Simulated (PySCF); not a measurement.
Computed XPS line lists of a few unrelated compounds.

Theory: PySCF, delta-SCF UKS SCAN, pcX-2 on the ionised atom, pcseg-1 elsewhere, spin-free X2C. Geometries: PBE0-D3(BJ)/def2-SVP; isolated species, one conformer each.

Line lists (1s up to Mg, 2p3/2 beyond, nothing for Br or Ge; areas count atoms within a level, one atom standing for each set equivalent by bonding):
1. C 1s: 293.36 (area 1), 295.70 (area 1), 298.87 (area 1) eV; O 1s: 538.86 (area 1), 540.59 (area 1) eV; F 1s: 694.43 eV
2. Si 2p3/2: 107.54 eV; P 2p3/2: 136.58 eV
3. C 1s: 291.28 (area 1), 291.54 (area 1) eV; N 1s: 404.79 eV

Structures:
A. `COC(C(F)(F)F)=O`
B. `P[SiH](P)Br`
C. `C/N=[CH]\[GeH3]`

Q: Match each list to its structure.

A: 
- 1 = A: no other candidate has this set of levels. C 1s: 293.36 methoxy carbon, 295.70 ester carbonyl carbon, 298.87 CF3 carbon; O 1s: 538.86 ester carbonyl oxygen, 540.59 ester single-bonded oxygen; F 1s: 694.43 fluorine of a CF3 group (×3).
- 2 = B: no other candidate has this set of levels. Si 2p3/2: 107.54 SiH silicon; P 2p3/2: 136.58 three-coordinate phosphorus (×2).
- 3 = C: no other candidate has this set of levels. C 1s: 291.28 C=N carbon, 291.54 N-methyl carbon; N 1s: 404.79 C=N nitrogen.

Spin–orbit coupling isn't in the SCF: each 2p doublet comes from a relaxed spin-free hole plus a matrix of the shell (mean-field spin–orbit coupling and the ground-state 2p splitting), with 2p3/2 averaged over its two sublevels.

Cost: 3 timed runs behind this (inputs of 9 to 11 atoms) needed 19 to 40 s of wall time each, on one thread (processor not recorded).
